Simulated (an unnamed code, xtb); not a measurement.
# Isomers of C4H8Se in order of energy

11 gas-phase structures of C4H8Se, from a drawn sample of its isomers (lower ones may exist). Each was relaxed with GFN2-xTB; where two conformers were screened, the lower at r2SCAN-D4/def2-SVP is listed:

A. `[SeH]CC1CC1`, a singlet
B. `C=C(C)C[SeH]`, a singlet
C. `CCCC=[Se]`, a singlet
D. `C[C@@H]1CC[Se]1`, a singlet
E. `C/C=C\[Se]C`, a singlet
F. `CC1C[Se]C1`, a singlet
G. `C/C=C\C[SeH]`, a singlet
H. `CC(C)C=[Se]`, a singlet
I. `C=C[C@H](C)[SeH]`, a singlet
J. `C/C=C/[Se]C`, a singlet
K. `CC1([SeH])CC1`, a singlet

Problem. Make a reasoned guess at their ranking by r2SCAN-D4/def2-SVP single-point energy.

Solution. Calculated order at r2SCAN-D4/def2-SVP: F (0.0), D (0.1), B (2.0), H (2.7), C (3.5), G (3.8), E (4.5), J (5.3), I (5.5), K (6.3), A (7.5) kcal/mol. Less than 1 kcal/mol parts F and D; B and H; H and C; C and G; G and E; E and J; J and I; I and K, so the order within those pairs means little.

Energies above the lowest of each column, in kcal/mol; the last columns are at B3LYP/def2-SVP geometries and were run for some of them only (a dash: not run or not comparable):

| structure | GFN2-xTB | HF/STO-3G | r2SCAN-D4/def2-SVP | B3LYP/def2-SVP | CCSD(T)/def2-SVP + ΔMP2/def2-TZVPP |
| --- | --- | --- | --- | --- | --- |
| F | 0.0 | 0.0 | 0.0 | 0.7 | 0.4 |
| D | 1.0 | 0.7 | 0.1 | 0.0 | 0.0 |
| B | 9.9 | 30.3 | 2.0 | 0.1 | 2.8 |
| H | 5.0 | 28.1 | 2.7 | 2.2 | – |
| C | 5.9 | 28.1 | 3.5 | 2.1 | 5.8 |
| G | 12.0 | 31.9 | 3.8 | 0.9 | 5.2 |
| E | 12.8 | 24.3 | 4.5 | – | – |
| J | 13.3 | 23.9 | 5.3 | – | – |
| I | 14.0 | 34.5 | 5.5 | – | – |
| K | 8.6 | 26.7 | 6.3 | – | – |
| A | 8.9 | 27.4 | 7.5 | – | – |

CCSD(T)/def2-SVP + ΔMP2/def2-TZVPP has D and F within 1 kcal/mol of each other at the bottom, and every level picks one of them. CCSD(T)/def2-SVP + ΔMP2/def2-TZVPP orders those it was run on as D (0.0), F (0.4), B (2.8), G (5.2), C (5.8) kcal/mol. Less than 1 kcal/mol parts D and F; G and C, so the order within those pairs means little. Flexible structures stand in one conformer each, not always the lowest. Frequencies (GFN2-xTB) were run for B, C, D, F, G alone. The ΔMP2 step shifts differences by up to 4.9 kcal/mol, which makes them less sure. ΔMP2 is the change of the MP2 energy from the smaller to the larger basis.

Over these structures GFN2-xTB departs from r2SCAN-D4/def2-SVP by 3.3 kcal/mol on average once a common shift is removed. The r2SCAN-D4/def2-SVP energy: about 2.3 s on a shared host (unnamed code, xtb 6.7.1).

Hardware used for the timed runs behind this: 2 threads of Intel Xeon at 2.7 GHz. The machines were shared with other jobs. The unnamed code was a development build.
